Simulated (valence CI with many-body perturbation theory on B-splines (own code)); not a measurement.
## E1 line list for Mc⁸⁴⁺

Level of theory: configuration interaction combined with many-body perturbation theory (CI+MBPT): three valence electrons over a frozen Dirac-Fock core [Ar] 3d10, a basis of 11 s, 11 p, 9 d, 7 f, 5 g, 2 h, 1 i functions for each j, with the one-electron correlation potential Σ1 (screened to all orders), the two-electron term Σ2, the three-electron term Σ3, Breit, model QED; selected single and double excitations, second order for the rest (own B-spline code, finite nucleus).

No measured spectrum was set against this ion. As an estimate, large intervals hold to a few tenths of a per cent, small ones and those within an open d or f shell to about a per cent. The start configuration was taken from a lighter ion of the sequence.

Lines 201 to 250 of 259 in falling wavelength, among levels below 25965 × 10³ cm⁻¹, chosen from the strongest by gf and those to the six lowest levels. Wavelengths and rates use the calculated energies. Electric multipoles are in the length gauge, E1 and E2 with the static RPA response of the core. Weak lines are less certain than strong ones. Lines between different terms over intervals too small for the method are left out, as are lines whose strength nearly cancels. The highest levels of a list are the least certain.

Levels are named by their leading jj configuration (3d3/2^4 stands for four electrons in 3d with j = 3/2), which in mixed levels can hold well under half, so a name can repeat and another be missing. Letters in brackets count levels of one name in rising energy.

| λ vac (nm) | Upper | Lower | A (s⁻¹) | S (a.u.) |
| --- | --- | --- | --- | --- |
| 0.8518 | (4s 4p3/2 4d3/2) J=5/2 [a] | (4s 4p1/2 4p3/2) J=3/2 [a] | 1.91e+13 | 3.49e-02 |
| 0.8516 | (4s 4p1/2 4d3/2) J=3/2 [b] | (4s 4p1/2^2) J=1/2 | 6.93e+13 | 8.44e-02 |
| 0.8506 | (4s 4p3/2 4d3/2) J=1/2 [b] | (4s 4p1/2 4p3/2) J=3/2 [b] | 3.53e+12 | 2.14e-03 |
| 0.8470 | (4s 4d3/2^2) J=5/2 | (4s 4p1/2 4d3/2) J=5/2 | 4.40e+13 | 7.92e-02 |
| 0.8447 | (4s 4d3/2^2) J=3/2 | (4s 4p1/2 4d3/2) J=3/2 [a] | 4.36e+13 | 5.19e-02 |
| 0.8445 | (4s 4p3/2 4d3/2) J=3/2 [b] | (4s 4p1/2 4p3/2) J=5/2 | 1.74e+11 | 2.06e-04 |
| 0.8412 | (4s 4p3/2 4d3/2) J=5/2 [b] | (4s 4p1/2 4p3/2) J=5/2 | 1.98e+12 | 3.48e-03 |
| 0.8373 | (4s 4d3/2^2) J=5/2 | (4s 4p1/2 4d3/2) J=3/2 [a] | 1.84e+12 | 3.20e-03 |
| 0.8349 | (4s 4p3/2 4d3/2) J=3/2 [b] | (4s 4p1/2 4p3/2) J=3/2 [a] | 5.39e+11 | 6.20e-04 |
| 0.8317 | (4s 4p3/2 4d3/2) J=5/2 [b] | (4s 4p1/2 4p3/2) J=3/2 [a] | 3.09e+10 | 5.27e-05 |
| 0.8297 | (4s 4p3/2 4d3/2) J=1/2 [b] | (4s 4p1/2 4p3/2) J=3/2 [a] | 2.82e+09 | 1.59e-06 |
| 0.7679 | (4s 4p3/2 4d5/2) J=5/2 [a] | (4s 4p1/2 4p3/2) J=3/2 [b] | 1.12e+11 | 1.50e-04 |
| 0.7624 | (4s 4p3/2 4d5/2) J=3/2 [a] | (4s 4p1/2 4p3/2) J=3/2 [b] | 1.85e+11 | 1.62e-04 |
| 0.7585 | (4s 4p3/2 4d5/2) J=5/2 [a] | (4s 4p1/2 4p3/2) J=5/2 | 2.62e+11 | 3.38e-04 |
| 0.7545 | (4s 4p3/2 4d5/2) J=7/2 [a] | (4s 4p1/2 4p3/2) J=5/2 | 5.21e+11 | 8.83e-04 |
| 0.7532 | (4s 4p3/2 4d5/2) J=1/2 | (4s 4p1/2 4p3/2) J=3/2 [b] | 4.68e+11 | 1.97e-04 |
| 0.7531 | (4s 4p3/2 4d5/2) J=3/2 [a] | (4s 4p1/2 4p3/2) J=5/2 | 6.26e+09 | 5.28e-06 |
| 0.7522 | (4s 4p1/2 4d5/2) J=3/2 | (4s 4p1/2^2) J=1/2 | 1.02e+12 | 8.56e-04 |
| 0.7508 | (4s 4p3/2 4d5/2) J=5/2 [a] | (4s 4p1/2 4p3/2) J=3/2 [a] | 5.51e+08 | 6.91e-07 |
| 0.7502 | (4s 4p3/2 4d5/2) J=3/2 [b] | (4s 4p1/2 4p3/2) J=3/2 [b] | 4.99e+08 | 4.16e-07 |
| 0.7483 | (4s 4p3/2 4d5/2) J=7/2 [b] | (4s 4p1/2 4p3/2) J=5/2 | 1.27e+11 | 2.10e-04 |
| 0.7478 | (4s 4p3/2 4d5/2) J=5/2 [b] | (4s 4p1/2 4p3/2) J=3/2 [b] | 2.25e+11 | 2.79e-04 |
| 0.7455 | (4s 4p3/2 4d5/2) J=3/2 [a] | (4s 4p1/2 4p3/2) J=3/2 [a] | 1.44e+11 | 1.18e-04 |
| 0.7413 | (4s 4p3/2 4d5/2) J=3/2 [b] | (4s 4p1/2 4p3/2) J=5/2 | 1.67e+11 | 1.34e-04 |
| 0.7389 | (4s 4p3/2 4d5/2) J=5/2 [b] | (4s 4p1/2 4p3/2) J=5/2 | 1.18e+11 | 1.41e-04 |
| 0.7367 | (4s 4p3/2 4d5/2) J=1/2 | (4s 4p1/2 4p3/2) J=3/2 [a] | 3.79e+09 | 1.49e-06 |
| 0.7339 | (4s 4p3/2 4d5/2) J=3/2 [b] | (4s 4p1/2 4p3/2) J=3/2 [a] | 1.83e+10 | 1.43e-05 |
| 0.7316 | (4s 4p3/2 4d5/2) J=5/2 [b] | (4s 4p1/2 4p3/2) J=3/2 [a] | 8.74e+10 | 1.01e-04 |
| 0.6682 | (4p1/2 4p3/2 4d3/2) J=5/2 [a] | (4s^2 4p3/2) J=3/2 | 1.06e+09 | 9.32e-07 |
| 0.6665 | (4p1/2 4p3/2 4d3/2) J=3/2 [a] | (4s^2 4p3/2) J=3/2 | 1.21e+09 | 7.07e-07 |
| 0.6663 | (4p1/2 4p3/2 4d3/2) J=1/2 [a] | (4s^2 4p3/2) J=3/2 | 5.94e+07 | 1.74e-08 |
| 0.6608 | (4p1/2^2 4d3/2) J=3/2 | (4s^2 4p1/2) J=1/2 | 2.62e+10 | 1.49e-05 |
| 0.6553 | (4p1/2 4p3/2 4d3/2) J=3/2 [b] | (4s^2 4p3/2) J=3/2 | 3.08e+10 | 1.71e-05 |
| 0.6548 | (4p1/2 4p3/2 4d3/2) J=5/2 [b] | (4s^2 4p3/2) J=3/2 | 4.04e+10 | 3.36e-05 |
| 0.6542 | (4p1/2 4p3/2 4d3/2) J=1/2 [b] | (4s^2 4p3/2) J=3/2 | 3.30e+10 | 9.12e-06 |
| 0.6318 | (4s 4d3/2^2) J=3/2 | (4s^2 4p3/2) J=3/2 | 6.12e+08 | 3.05e-07 |
| 0.6277 | (4s 4d3/2^2) J=5/2 | (4s^2 4p3/2) J=3/2 | 2.18e+10 | 1.60e-05 |
| 0.6237 | (4s 4d3/2^2) J=1/2 | (4s^2 4p3/2) J=3/2 | 5.43e+09 | 1.30e-06 |
| 0.5989 | (4p1/2 4p3/2 4d5/2) J=5/2 [a] | (4s^2 4p3/2) J=3/2 | 1.11e+08 | 7.09e-08 |
| 0.5943 | (4p1/2 4p3/2 4d5/2) J=5/2 [b] | (4s^2 4p3/2) J=3/2 | 6.45e+06 | 4.01e-09 |
| 0.5693 | (4s 4p1/2 4f5/2) J=3/2 | (4s^2 4p1/2) J=1/2 | 9.30e+10 | 3.39e-05 |
| 0.4994 | (4p1/2 4p3/2^2) J=3/2 | (4s 4p1/2^2) J=1/2 | 5.40e+08 | 1.33e-07 |
| 0.4969 | (4s 4p3/2^2) J=1/2 | (4s^2 4p1/2) J=1/2 | 3.36e+10 | 4.06e-06 |
| 0.4959 | (4s 4p3/2^2) J=3/2 | (4s^2 4p1/2) J=1/2 | 9.08e+08 | 2.19e-07 |
| 0.4959 | (4p1/2 4p3/2^2) J=1/2 | (4s 4p1/2^2) J=1/2 | 3.09e+10 | 3.72e-06 |
| 0.4845 | (4s 4p3/2 4d3/2) J=3/2 [a] | (4s 4p1/2^2) J=1/2 | 1.41e+08 | 3.17e-08 |
| 0.4843 | (4s 4p3/2 4d3/2) J=1/2 [a] | (4s 4p1/2^2) J=1/2 | 1.82e+08 | 2.04e-08 |
| 0.4787 | (4s 4p3/2 4d3/2) J=3/2 [b] | (4s 4p1/2^2) J=1/2 | 4.55e+07 | 9.86e-09 |
| 0.4769 | (4s 4p3/2 4d3/2) J=1/2 [b] | (4s 4p1/2^2) J=1/2 | 7.08e+08 | 7.59e-08 |
| 0.4479 | (4s 4p3/2 4d5/2) J=3/2 [a] | (4s 4p1/2^2) J=1/2 | 1.16e+09 | 2.05e-07 |

Timing: the calculation behind this took 5.2 min of wall time on one thread of AMD EPYC 7R43 (Zen 3). The host was shared with other jobs, which can slow a run.
